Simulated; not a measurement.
Trial structure: [BFH]+ (intended: bonds B1–F2, B1–H3), bond B1-F2 stretched by 0.5 A.

```xyz
3

B     -0.1746    -0.0037    -0.0019
F      1.5223     0.0336     0.0169
H     -1.3477    -0.0300    -0.0150
```
Charge +1, spin multiplicity 1.

Calculation: frozen-core CCSD(T)/6-31G, restricted.

After 8 energy evaluations the energy has fallen by 58.8 kcal/mol and the intended bonds are there. Against the start: Newly counted as bonds: B1–F2 (1.70 → 1.27 Å). The end point (C∞v): minimum.

Final geometry:
Bond lengths (Å): B1–F2 1.268, B1–H3 1.182; angles (°): F2–B1–H3 180.0.

The T1 diagnostic is 0.023, a warning sign for a single-reference method. Bonds are judged by distance (1.2 times the sum of covalent radii, 1.32 for bridging hydrogen, 1.5 where pieces are held stiffly; atoms across a flat four-ring of two O, N, S or halogen bridges, and doubly bridged s-block atoms, are not joined).
